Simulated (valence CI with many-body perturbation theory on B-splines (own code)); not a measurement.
**Which ion has this spectrum?**

A relativistic CI+MBPT calculation for an atom or ion with 50 electrons gives these levels (cm⁻¹):

| J | Parity | E | g |
| --- | --- | --- | --- |
| 4 | even | 0.0 | 0.75 |
| 2 | even | 46718 | 0.86 |
| 5 | even | 100834 | 0.93 |
| 4 | even | 130021 | 0.96 |
| 1 | even | 138662 | 0.24 |
| 6 | even | 138816 | 0.98 |
| 0 | even | 140845 |  |
| 7 | even | 148868 | 0.99 |
| 3 | even | 151502 | 0.97 |
| 2 | even | 154565 | 0.76 |
| 8 | even | 155272 | 1.01 |
| 3 | even | 160056 | 1.05 |
| 2 | even | 168665 | 1.35 |
| 5 | even | 186446 | 1.07 |

The energies are calculated, and their last digits are not significant.

(1) Which is it?
A. Pu44+
B. Pa41+
C. Am45+
D. Cm46+

Results:

(1) A. Pu44+, ground level (4f5/2^4) J=4.

Run time: the run behind this took 3.6 min of wall time on one thread of Intel Xeon at 2.3 GHz. The host was shared, so the time is rough.
